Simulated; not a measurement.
PBE-D3(BJ) against B3LYP (VWN5)-D3(BJ) for MoF3Cl3, multiplicity 1. Each level is taken at its own relaxed geometries (where no basis is named, def2-TZVP with def2 ECPs; DFT functionals carry a dispersion term only where D3 is named).

The structure compared is the lowest at B3LYP (VWN5)-D3(BJ) among those that both levels reach and that pass the checks made (modes over 15 cm⁻¹, clear bonding, no singlet with degenerate open orbitals and, where defined, T1 under 0.022 for singlets or 0.03 for open shells and <S²> within 0.1 of the pure value). Its geometry at B3LYP (VWN5)-D3(BJ):

```xyz
7

Mo     0.0291     0.0000     0.0000
F      0.0572     0.0000     1.8433
F      0.0572     0.0000    -1.8433
F      1.8849     0.0000     0.0000
Cl     0.1090     2.2845     0.0000
Cl    -2.2461     0.0000     0.0000
Cl     0.1090    -2.2845     0.0000
```
Charge 0, spin multiplicity 1.

```tsv
quantity	PBE-D3(BJ)	B3LYP (VWN5)-D3(BJ)	PBE-D3(BJ) − B3LYP (VWN5)-D3(BJ)
octahedral, trans Cl/F, Cl/F, Cl/F (C3v) above octahedral, trans Cl/Cl, Cl/F, F/F (C2v) [sorted bond angles differing by up to 91°] (kcal/mol)	0.9	1.2	-0.3
mean Cl–Mo bond (Å)	2.287	2.282	+0.005
mean F–Mo bond (Å)	1.860	1.848	+0.012
highest mode (cm⁻¹)	681	704	-23
harmonic zero-point energy (kcal/mol)	6.78	6.93	-0.16
```

Energy differences are electronic, without zero-point terms. The ab initio and DFT runs are restricted. Only some starts were tried; other isomers or loose complexes may lie lower. Modes are matched by rank, not by symmetry. 

B3LYP (VWN5)-D3(BJ) is itself an approximate functional, so these are differences between two approximations. Differences are taken before rounding.
Like structures have the same bonds, angles within 12° and torsions within 30°; open shells and d-metal species must also agree within 0.045 Å and 12 % in the top mode, and such a diatomic may not be both longer by over 0.015 Å and stiffer by over 3 % at one level, to screen out the grossest mismatches of electronic state.
Bonds are judged by distance (1.2 times the sum of covalent radii, 1.32 for bridging hydrogen, 1.5 where pieces are held stiffly; atoms across a flat four-ring of two O, N, S or halogen bridges, and doubly bridged s-block atoms, are not joined).
